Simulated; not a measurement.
Calculated with an electronic-structure code (gas phase, PBE0-D4/def2-TZVP geometries, no zero-point term in ΔE). CCSD(T)/CBS is the MP2 limit (def2-TZVPP, def2-QZVPP) plus CCSD(T) − MP2 in def2-TZVPP, frozen cores. This one scheme is used for every species. Functionals use def2-TZVPP. B3LYP here is the variant with VWN-RPA as its local correlation; programs differ in this. Each species was taken in one conformer, which may not be the lowest.

`B[SiH](O)C=O` + H₂S → `O=C[SiH](O)S` + BH₃  (cleavage of the Si–B bond)

`B[SiH](O)C=O`:

```xyz
10

B    -1.801    0.462    0.242
Si   -0.055   -0.087   -0.560
O     0.149   -1.695   -0.819
C     1.430    0.383    0.584
O     2.201   -0.492    0.897
H    -2.709   -0.292    0.416
H    -1.950    1.606    0.562
H     0.149    0.719   -1.805
H     0.981   -2.027   -0.461
H     1.605    1.423    0.943
```

H₂S:

Z-matrix (Å, degrees):
```
S
H 1 1.341
H 1 1.341 2 92.3
```

`O=C[SiH](O)S`:

```xyz
9

O    -1.258   -1.196   -1.113
C    -1.282   -0.331   -0.268
Si    0.327    0.677    0.029
O     1.316    0.156   -1.160
S     1.013    0.316    2.008
H    -2.207   -0.173    0.330
H     0.109    2.141   -0.019
H     0.928   -0.570   -1.665
H     1.054   -1.020    1.859
```

BH₃:

Cartesian coordinates in Å:
```
B 0.000 0.000 0.000
H -0.598 -0.087 1.029
H -0.443 0.655 -0.894
H 1.041 -0.568 -0.135
```

```csv
level,ΔE (kcal/mol)
r2SCAN-D4,-19.5
B3LYP-D4,-20.0
ωB97M-V,-21.3
PBE,-17.0
r2SCAN,-19.4
MP2/def2-QZVPP,-23.5
HF/CBS(def2),-21.6
CCSD/CBS(def2),-20.5
```

Q: What does CCSD(T)/CBS give? (Estimate.)

A: the program gave: -20.8 kcal/mol. The listed levels differ from it by 1.3, 0.8, -0.5, 3.8, 1.4, -2.7, -0.8, 0.3 kcal/mol.

Largest T1 diagnostic among the species: 0.016.

The D4 term adds −1.0 kcal/mol with B3LYP and −0.5 kcal/mol with PBE0; it sums over pairs of atoms, weighted by their polarisabilities, and B3LYP, whose exchange is more repulsive, gets the larger term. From PBE to PBE0 (25 % exact exchange), in def2-TZVPP and without D4, ΔE moves by −1.8 kcal/mol.

CCSD(T)/CBS has its own doubt, a few kJ/mol and more with outer-core shells, so smaller differences from it don't rank the levels.

Wall-clock times of runs on species here (3 to 10 atoms): B97M-V/def2-TZVPP single point (2 runs), 0.55 to 1.1 s each on 2 threads; B3LYP-D4/def2-TZVPP single point (4 runs), 0.25 to 2.9 s each on 2 to 4 threads; PBE0-D4/def2-TZVP vibrational analysis (2 runs), 2.9 to 3.5 s each on 2 threads; wB97M-V/def2-TZVPP single point (4 runs), 0.7 to 6.5 s each on 2 to 4 threads; PBE0-D4/def2-TZVP relaxation (4 runs), 0.6 to 26 s each on 2 to 4 threads; CCSD(T)/def2-TZVPP single point (4 runs), 0.3 to 59 s each on 2 to 4 threads. The processor was Intel Xeon Platinum 8488C (where recorded). Some hosts were shared with other jobs. The program was a development build.
